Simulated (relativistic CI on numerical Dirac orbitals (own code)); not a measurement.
Inner-shell lines of Pt LV

Computed by Dirac-Coulomb-Breit CI, KLI orbitals optimised for each configuration, model QED, valence Slater integrals scaled by 0.9 (own radial code, finite nucleus).

Configurations in the expansion (outside the closed core 1s2 2p6 3s2 3p6): 2s2 3d6, 2s 3d6 4p. Levels of other configurations are missing.

The table holds the strongest lines. The upper levels have an inner-shell vacancy. Auger decay, open to those above the ionisation limit, is not computed, and radiative decays to configurations outside the model are missing too. Absolute energies can be off by a few tenths of a per cent, and at this charge the scaling can make term splittings too narrow, so close lines can change order. LS names give the leading component, which can be well under half, for lower levels too. Brackets number the levels in order of energy.

| E (eV) | Upper | Lower | A (s⁻¹) | gA (s⁻¹) |
| --- | --- | --- | --- | --- |
| 14127.9 | 2s 3d6 4p 5F°_5 [36] | 2s2 3d6 3F_4 [1] | 1.43e+14 | 1.57e+15 |
| 14131.8 | 2s 3d6 4p 3H°_6 [49] | 2s2 3d6 3G_5 [8] | 1.02e+14 | 1.33e+15 |
| 14132.5 | 2s 3d6 4p 5F°_5 [47] | 2s2 3d6 5D_4 [5] | 1.27e+14 | 1.39e+15 |
| 14133.5 | 2s 3d6 4p 3I°_7 [50] | 2s2 3d6 3H_6 [7] | 1.47e+14 | 2.21e+15 |
| 14137.7 | 2s 3d6 4p 3G°_5 [76] | 2s2 3d6 1G_4 [12] | 1.41e+14 | 1.55e+15 |
| 14138.7 | 2s 3d6 4p 5I°_6 [115] | 2s2 3d6 3H_5 [20] | 1.24e+14 | 1.61e+15 |
| 14140.5 | 2s 3d6 4p 3I°_7 [119] | 2s2 3d6 1I_6 [21] | 1.48e+14 | 2.22e+15 |
| 14140.9 | 2s 3d6 4p 3G°_5 [148] | 2s2 3d6 3F_4 [27] | 1.43e+14 | 1.57e+15 |
| 14148.6 | 2s 3d6 4p 3H°_5 [250] | 2s2 3d6 1G_4 [31] | 1.46e+14 | 1.60e+15 |
| 14290.8 | 2s 3d6 4p 3H°_6 [178] | 2s2 3d6 3H_6 [7] | 1.30e+14 | 1.69e+15 |
| 14293.5 | 2s 3d6 4p 3G°_4 [281] | 2s2 3d6 3H_5 [20] | 1.43e+14 | 1.29e+15 |
| 14295.0 | 2s 3d6 4p 3H°_6 [284] | 2s2 3d6 1I_6 [21] | 1.17e+14 | 1.53e+15 |
| 14295.1 | 2s 3d6 4p 1H°_5 [285] | 2s2 3d6 1I_6 [21] | 1.53e+14 | 1.68e+15 |
| 14298.7 | 2s 3d6 4p 3G°_5 [100] | 2s2 3d6 3F_4 [1] | 1.46e+14 | 1.61e+15 |
| 14299.2 | 2s 3d6 4p 3H°_5 [235] | 2s2 3d6 1G_4 [12] | 1.32e+14 | 1.45e+15 |
| 14301.3 | 2s 3d6 4p 3I°_7 [193] | 2s2 3d6 3H_6 [7] | 1.43e+14 | 2.15e+15 |
| 14303.6 | 2s 3d6 4p 3G°_5 [375] | 2s2 3d6 1G_4 [31] | 1.78e+14 | 1.96e+15 |
| 14304.3 | 2s 3d6 4p 5F°_5 [185] | 2s2 3d6 5D_4 [5] | 1.24e+14 | 1.37e+15 |
| 14304.4 | 2s 3d6 4p 3I°_7 [307] | 2s2 3d6 1I_6 [21] | 1.33e+14 | 2.00e+15 |
| 14305.8 | 2s 3d6 4p 3G°_5 [347] | 2s2 3d6 3F_4 [27] | 1.36e+14 | 1.50e+15 |

Cost: the calculation behind this took 1 s of wall time on one thread (processor not recorded).
